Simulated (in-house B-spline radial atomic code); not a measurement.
**Ionising the berkelium ion Bk²⁺ with different functionals**

Computed with a radial B-spline atomic code at the basis-set limit: four-component Dirac-Coulomb Hamiltonian, Fermi nucleus of rms radius 5.81532 fm, spin-restricted, spherical fractional occupations for the functionals. The ionisation energy is the difference of two self-consistent energies, [Rn] 5f9 → [Rn] 5f8, without Breit or QED terms; ε is the level of the shell that loses the electron (mean over j). The electron is taken from both j subshells in proportion to 2j + 1, so the result is a j average, not the step between ground levels.

Hybrids are left out here: with spherical fractional occupations of an open shell their exact exchange keeps a self-interaction that integer-occupation calculations don't have.

| method | rung | ΔSCF (eV) | -ε(5f) (eV) |
| --- | --- | --- | --- |
| LDA VWN5 | LDA | 24.60 | 17.70 |
| relativistic LDA | LDA | 24.74 | 17.82 |
| LDA PW92 | LDA | 24.59 | 17.69 |
| LDA exchange-only | LDA | 22.97 | 16.16 |
| PBE | GGA | 24.33 | 17.43 |
| PBEsol | GGA | 24.36 | 17.45 |
| BLYP | GGA | 24.15 | 17.28 |
| RPBE | GGA | 24.27 | 17.37 |
| PW91 | GGA | 24.40 | 17.51 |
| BP86 | GGA | 24.41 | 17.51 |
| AM05 | GGA | 24.36 | 17.44 |
| OLYP | GGA | 24.53 | 17.57 |

Task: How do they compare with the NIST value?

Result: NIST lists 21.6 eV ± 0.4 (semi-empirical, ground level to ground level). Errors run from +1.37 to +3.14 eV. The correlated functionals all miss on the same side by more than they spread, so the cause is common to them (Breit-QED terms, spin polarisation, the choice among j levels, multiplet and fine-structure energies, or a listed next ion that isn't the cheapest removal here) and closeness doesn't rank the functionals.

Run times: 12 timed runs behind this took 2.5 to 2.8 s of wall time each (median 2.7 s), on one thread (processor not recorded).
